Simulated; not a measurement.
Abridged output of a molecular run:

```
Functional definition: HF
1632 factors; integrals over basis functions are off by at most 8.8e-4 eV
mean field evaluation 1: about -13113.9980 eV, gradient 4.0e1 eV
mean field evaluation 2: about -13114.2855 eV, gradient 4.0e1 eV
mean field evaluation 4: about -13118.3899 eV, gradient 4.5e0 eV
mean field evaluation 8: about -13118.4583 eV, gradient 2.9e-1 eV
mean field -13118.45857883 eV, -482.0944607616 hartree, gradient 1.9e-6 eV, S^2 0.000000; 0 other end points of the search recorded, 0 dependent functions left out
9 core orbitals not correlated: weight in the atoms' cores, before any rotation towards them, 1.000 or more for the frozen orbitals, at most 0.000 for the correlated occupied ones
reference -13118.45857883 eV, -482.0944607616 hartree; 15, 15 occupied and 254, 254 virtual orbitals, 1632 factors
second order -23.75574750 eV of doubles, -0.00000000 eV of singles
cycle   1  -24.27581370 eV  change   -5.2e-1 eV  update   1.0e-1
cycle   2  -24.89136045 eV  change   -6.2e-1 eV  update   3.0e-2
cycle   3  -25.00449085 eV  change   -1.1e-1 eV  update   1.4e-2
cycle   4  -24.99567259 eV  change    8.8e-3 eV  update   3.2e-3
cycle   5  -24.99550595 eV  change    1.7e-4 eV  update   1.5e-3
cycle   6  -24.99597622 eV  change   -4.7e-4 eV  update   4.1e-4
cycle   7  -24.99572579 eV  change    2.5e-4 eV  update   1.7e-4
cycle   8  -24.99566471 eV  change    6.1e-5 eV  update   5.4e-5
cycle   9  -24.99567960 eV  change   -1.5e-5 eV  update   2.1e-5
perturbative correction -1.00440514 eV, -0.0369112080 hartree
Total energy: -13144.45866358 eV, -483.0499462523 hartree
```

Its atoms:

Cartesian coordinates in Å:
```
O -1.5347 -0.4089 -0.8307
C -0.3100 -0.0779 -0.2175
Si 0.0869 -1.0555 1.3262
C 0.7741 0.2541 -1.1948
C 0.1627 1.3454 -0.3761
H -2.2450 -0.0683 -0.2791
H 1.3695 -0.5670 1.9025
H 0.2007 -2.5057 1.0230
H -0.9994 -0.8637 2.3281
H 0.4846 0.1947 -2.2366
H 1.7889 -0.0595 -0.9817
H -0.5238 2.0145 -0.8808
H 0.7456 1.7979 0.4175
```

Problem. Which basis set was used?
A. def2-SVP
B. def2-QZVPP
C. def2-TZVPP
D. def2-SVPD

Solution. C. It gives 278 functions.

Problem. Write the keys of the input that set method, charge and spin (a neutral closed shell needs none for the last two).

Solution. 
```yaml
correlation: {method: ccsd_t}
```

Wall-clock time of a run on this molecule (13 atoms): CCSD(T)/def2-TZVPP single point, 1.8 min. It ran on 4 threads of Intel Xeon Platinum 8488C. The host was shared, and the program was a development build.
